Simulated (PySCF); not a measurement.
Lowest triplet excitation (TDA) (eV) of eight silicon and germanium compounds: TDDFT-PBE beside TDDFT-CAM-B3LYP, computed with PySCF for isolated molecules in the bases named; differences from unrounded values. The eight are the first of their class met in an unordered collection, after screening for sound electronic states; none was chosen by its value. Each molecule has one DFT geometry for both levels.

```json
[
 {"molecule": "Si(Cl)(OH)(NH2)2 (ClH5N2OSi), SMILES N[Si](N)(O)Cl", "basis": "def2-SVPD", "TDDFT-CAM-B3LYP": "6.56"},
 {"molecule": "ClGeH5SSi, SMILES Cl[SiH2][S][GeH3]", "basis": "def2-SVPD", "TDDFT-CAM-B3LYP": "5.23"},
 {"molecule": "C3H6FNSi, SMILES NC(F)=C=C[SiH3]", "basis": "def2-SVPD", "TDDFT-CAM-B3LYP": "3.40"},
 {"molecule": "CH4FNOSi2, SMILES F[Si@H]1N=CO[SiH2]1", "basis": "def2-SVPD", "TDDFT-CAM-B3LYP": "4.49"},
 {"molecule": "fluoromethyl(silyloxy)silane (CH7FOSi2), SMILES C(F)[SiH2]O[SiH3]", "basis": "def2-SVPD", "TDDFT-CAM-B3LYP": "6.68"},
 {"molecule": "Si(AsH2)(OH)3 (AsH5O3Si), SMILES O[Si](O)(O)[AsH2]", "basis": "def2-SVPD", "TDDFT-CAM-B3LYP": "5.72"},
 {"molecule": "C4H9NSi, SMILES C=C1[SiH2]N[C@H]1C", "basis": "def2-SVPD", "TDDFT-CAM-B3LYP": "4.07"},
 {"molecule": "Br2ClHOSi, SMILES O[Si](Cl)(Br)Br", "basis": "def2-SVPD", "TDDFT-CAM-B3LYP": "6.03"}
]
```

### Question
Estimate the TDDFT-PBE values and say how TDDFT-PBE differs from TDDFT-CAM-B3LYP over the set. (The exact figures need the calculation; the answer reports its results.)

### Answer

```
molecule                                                           TDDFT-PBE  difference
-----------------------------------------------------------------  ---------  ----------
Si(Cl)(OH)(NH2)2 (ClH5N2OSi), SMILES N[Si](N)(O)Cl                      5.62       -0.94
ClGeH5SSi, SMILES Cl[SiH2][S][GeH3]                                     4.67       -0.56
C3H6FNSi, SMILES NC(F)=C=C[SiH3]                                        3.00       -0.40
CH4FNOSi2, SMILES F[Si@H]1N=CO[SiH2]1                                   3.98       -0.51
fluoromethyl(silyloxy)silane (CH7FOSi2), SMILES C(F)[SiH2]O[SiH3]       5.64       -1.05
Si(AsH2)(OH)3 (AsH5O3Si), SMILES O[Si](O)(O)[AsH2]                      5.27       -0.44
C4H9NSi, SMILES C=C1[SiH2]N[C@H]1C                                      3.88       -0.20
Br2ClHOSi, SMILES O[Si](Cl)(Br)Br                                       5.30       -0.74
```
TDDFT-PBE lies below TDDFT-CAM-B3LYP in 8 and above it in 0 of the eight; the mean signed difference is -0.60 and the largest -1.05 eV.
